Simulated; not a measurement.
Reaction (ligand exchange at a Zn–O bond): `C[N](C)[Zn][OH]` + H–F → `C[N](C)[Zn][F]` + H₂O

Gas-phase electronic energies from the program, PBE0-D4/def2-TZVP geometries. CCSD(T)/CBS adds triple-zeta CCSD(T) − MP2 to the extrapolated MP2 energy (def2 sets, frozen cores). This one scheme is used for every species. Functionals use def2-TZVPP. B3LYP here is the variant with VWN-RPA as its local correlation; programs differ in this. HSE06 is defined as in plane-wave codes. Scalar relativity is left out up to krypton. One conformer a species, not always the lowest.

| level | ΔE (kJ/mol) | difference from CCSD(T)/CBS |
| --- | --- | --- |
| LDA (SPW92) | -25.0 | 8.1 |
| PBE-D4 | -31.4 | 1.7 |
| revPBE-D4 | -31.6 | 1.5 |
| BLYP-D4 | -34.2 | -1.1 |
| r2SCAN-D4 | -34.2 | -1.1 |
| BHLYP-D4 | -38.6 | -5.5 |
| ωB97X-V | -36.8 | -3.7 |
| B2PLYP | -33.6 | -0.5 |
| r2SCAN | -34.6 | -1.5 |
| B3LYP | -37.2 | -4.1 |
| HSE06 | -34.0 | -0.9 |
| CAM-B3LYP | -37.6 | -4.5 |
| CCSD/def2-SVP | -44.7 | -11.6 |
| CCSD(T)/def2-TZVPP | -29.6 | 3.5 |
| MP2/CBS(def2) | -29.0 | 4.1 |
| CCSD/CBS(def2) | -35.9 | -2.8 |
| CCSD(T)/CBS | -33.1 | 0 |

Task: What do rigid-rotor, harmonic-oscillator terms from PBE0-D4/def2-TZVP frequencies (298.15 K, 1 bar) make of the CCSD(T)/CBS value? (An estimate is asked.)

Result: Computed: ΔZPE = +2.5 kJ/mol, ΔH = -31.0 kJ/mol, ΔS = 9 J/(mol·K), ΔG = -33.8 kJ/mol. Modes under 50 cm⁻¹ make the entropy rough.

Largest T1 diagnostic among the species: 0.016.

Leaving LDA and LC-ωPBE aside and taking each functional with its dispersion term where it has one, the values spread over 7.3 kJ/mol, from BHLYP-D4 to PBE-D4. LDA lies +7.6 kJ/mol from PBE without D4. From BLYP to BHLYP (50 % exact exchange), in def2-TZVPP and without D4, ΔE moves by −3.5 kJ/mol. In def2-TZVPP, CCSD(T) changes the Hartree–Fock value by +18.2 kJ/mol (the triples alone add +2.8 kJ/mol) and MP2 by +22.3 kJ/mol.

CCSD(T)/CBS has its own doubt, a few kJ/mol, so smaller differences from it don't rank the levels.

Wall times of runs on species here (2 to 12 atoms): CCSD(T)/def2-SVP single point (2 runs), 0.15 s each on 2 threads; revPBE-D4/def2-TZVPP single point (4 runs), 0.15 to 2.9 s each on 2 to 4 threads; PBE-D4/def2-TZVPP single point (4 runs), 0.2 to 3.7 s each on 2 to 4 threads; LC-wPBE/def2-TZVPP single point (2 runs), 3.6 to 3.9 s each on 4 threads; wB97X-V/def2-TZVPP single point (4 runs), 0.4 to 13 s each on 2 to 4 threads; PBE0-D4/def2-TZVP vibrational analysis (4 runs), 0.8 s to 3.8 min each on 2 to 4 threads. The processor was Arm Neoverse V1 (where recorded). Some hosts were shared with other jobs. The program was a development build.
